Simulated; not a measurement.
Values are calculated unless marked as measured or tabulated.
The zinc ion Zn3+, configuration [Ar] 3d9 (the NIST ground configuration).

Code: a radial shooting solver on a logarithmic mesh with Libxc functionals. Model: scalar-relativistic Kohn-Sham, PBE, spin-polarised, spherical densities, finite nucleus; open shells are filled with parallel spins first; Fermi nuclear charge, rms radius 3.9283 fm.

Energy parts (eV):
part                       energy
total                  -48803.349
kinetic                 49582.617
electron-nucleus      -116481.132
Hartree                 20010.774
exchange-correlation    -1915.608

Orbitals (lengths in bohr, moments of r in powers of bohr; <r^-3> diverges for s and p1/2; r(90%) holds 90 % of the orbital's charge):
orbital	occ.	eigenvalue (eV)	<1/r>	<r^4>	r(90%)	<r^-3>
1s down	1	-9568.175	30.23	0.00002983	0.0899	-
1s up	1	-9568.174	30.23	0.00002983	0.0899	-
2s up	1	-1201.205	6.585	0.006331	0.350	-
2s down	1	-1200.530	6.588	0.006321	0.350	-
2p up	3	-1046.819	6.461	0.004694	0.324	794.3
2p down	3	-1046.313	6.463	0.004684	0.324	794.9
3s up	1	-171.6725	2.100	0.4529	1.01	-
3s down	1	-170.4223	2.097	0.4552	1.01	-
3p up	3	-125.6491	1.951	0.5993	1.09	104.5
3p down	3	-124.4210	1.947	0.6045	1.09	104.1
3d up	5	-51.2775	1.604	1.724	1.39	10.48
3d down	4	-50.1057	1.595	1.799	1.40	10.38
4s up	0	-35.7192	0.6545	31.10	2.93	-
4s down	0	-35.3823	0.6504	31.75	2.94	-
4p up	0	-26.7645	0.5582	57.33	3.41	9.631
4p down	0	-26.5073	0.5544	58.74	3.44	9.456

The highest occupied level is 3d down at -50.106 eV. The electron density at the nucleus is 2.533e+04 e/bohr^3 (large components only). Summed over all electrons, <r^2> = 12.73 bohr^2, which gives a Langevin (diamagnetic) susceptibility term of -10.1 x 10^-6 cm^3/mol. Spin moment in Bohr magnetons: 1. The spin density at the nucleus is -0.3669 e/bohr^3 (1s -0.0161, 2s -0.8533, 3s 0.5025). For comparison, the ionisation energy in NIST's Atomic Spectra Database is 59.57 eV (measured). In exact Kohn-Sham theory the highest level is minus the ionisation energy, but local and semilocal functionals leave it too shallow, through self-interaction and a potential that decays too fast; potentials with the right tail come closer. The density falls to 0.001 e/bohr^3 at r = 2.62 bohr.

Run on one thread of a shared host, so times are rough (Intel(R) Xeon(R) Platinum 8375C CPU @ 2.90GHz): 0.17 s of CPU time, 0.17 s wall, 17 iterations on 2189 mesh points.
